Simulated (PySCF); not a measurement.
Si(H)2(OAc)(OH) (C2H6O3Si), SMILES O([SiH2]O)C(C)=O. Atoms are numbered in the order given.

```xyz
12

Si    -1.3516    -0.0338     0.0341
O     -2.2515     1.3467     0.1857
O      0.2901     0.4755     0.0015
C      1.2498    -0.4681    -0.0461
C      2.6385     0.1113    -0.0710
O      0.9813    -1.6472    -0.0628
H     -1.6167    -0.8334     1.2450
H     -1.6293    -0.7372    -1.2427
H     -2.2445     1.9756    -0.5452
H      3.3803    -0.6946    -0.1126
H      2.7472     0.7754    -0.9422
H      2.7962     0.7287     0.8268
```
Charge 0, spin multiplicity 1.

The structure is a stationary point at B3LYP-D3(BJ)/def2-SVP. One conformer was computed; it need not be the lowest.

These are PBE/def2-TZVP (PySCF) values and carry that method's errors.

ESP charges are fitted to the potential on shells at 1.4 to 2.0 van der Waals radii. Atomic charges (e):

```csv
atom,meta-Löwdin,IAO,Löwdin,ESP fit,Mulliken
Si1,1.01,1.14,0.10,0.60,0.45
O2,-0.72,-0.77,-0.11,-0.62,-0.48
O3,-0.55,-0.58,0.16,-0.44,-0.27
C4,0.50,0.51,-0.55,0.83,0.27
C5,-0.39,-0.48,-0.27,-0.72,-0.34
O6,…,-0.44,0.13,-0.54,-0.29
H7,…,-0.13,-0.03,-0.04,-0.02
H8,…,-0.15,-0.04,-0.10,-0.04
H9,…,0.37,0.18,0.43,0.31
H10,…,0.17,0.14,0.20,0.14
H11,…,0.17,0.14,0.20,0.13
H12,…,0.18,0.14,0.20,0.14
```

Complete the blanks. (An estimate is asked for; the answer gives what the named calculation found.)


- O6, meta-Löwdin: -0.43
- H7, meta-Löwdin: -0.09
- H8, meta-Löwdin: -0.11
- H9, meta-Löwdin: 0.35
- H10, meta-Löwdin: 0.14
- H11, meta-Löwdin: 0.14
- H12, meta-Löwdin: 0.15

Give the Mayer and Wiberg (Löwdin basis) orders of the bonds. (An estimate is asked for; the answer gives what the named calculation found.)


| bond | Mayer | Wiberg |
|---|---|---|
| Si1–O2 | 1.26 | 1.74 |
| Si1–O3 | 0.97 | 1.31 |
| O3–C4 | 1.16 | 1.70 |
| C4–C5 | 1.01 | 1.27 |
| C4–O6 | 2.03 | 2.64 |
| Si1–H7 | 0.94 | 0.93 |
| Si1–H8 | 0.92 | 0.93 |
| O2–H9 | 0.88 | 1.02 |
| C5–H10 | 0.97 | 0.90 |
| C5–H11 | 0.94 | 0.88 |
| C5–H12 | 0.94 | 0.88 |
